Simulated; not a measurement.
Results of a calculation; reference values are marked as such.
Ba+, configuration [Xe] 6s1.

Code: a radial shooting solver on a logarithmic mesh with Libxc functionals. Model: scalar-relativistic Kohn-Sham, BLYP, spin-polarised, spherical densities, finite nucleus; open shells are filled with parallel spins first (spin-orbit coupling, left out, can overturn this in heavy ions); Fermi nuclear charge, rms radius 4.8378 fm.

Energy parts (hartree):
| part | energy |
|---|---|
| total | -8135.7576 |
| kinetic | 8588.3055 |
| electron-nucleus | -19673.3406 |
| Hartree | 3147.3220 |
| exchange-correlation | -198.0445 |

Orbitals (lengths in bohr, moments of r in powers of bohr; r(90%) holds 90 % of the orbital's charge):
orbital,occ.,eigenvalue (hartree),<r>,r(90%)
1s up,1,-1369.545,0.02558,0.0461
1s down,1,-1369.545,0.02558,0.0461
2s up,1,-216.6463,0.1098,0.170
2s down,1,-216.6461,0.1098,0.170
2p up,3,-194.3152,0.09618,0.157
2p down,3,-194.3150,0.09618,0.157
3s up,1,-45.88051,0.2920,0.429
3s down,1,-45.88019,0.2920,0.429
3p up,3,-38.72108,0.2900,0.435
3p down,3,-38.72076,0.2900,0.435
3d up,5,-28.31523,0.2666,0.417
3d down,5,-28.31492,0.2666,0.417
4s up,1,-9.15769,0.6739,0.969
4s down,1,-9.15706,0.6739,0.969
4p up,3,-6.84807,0.7156,1.04
4p down,3,-6.84737,0.7156,1.04
4d up,5,-3.49495,0.8006,1.21
4d down,5,-3.49402,0.8006,1.21
5s up,1,-1.43767,1.636,2.36
5s down,1,-1.43547,1.635,2.35
5p up,3,-0.88653,1.918,2.81
5p down,3,-0.88342,1.912,2.80
6s up,1,-0.28632,4.283,6.14

The highest occupied level is 6s up at -7.791 eV. Spin moment in Bohr magnetons: 1.

Cost: the run behind this took 0.32 s on one thread (processor not recorded).
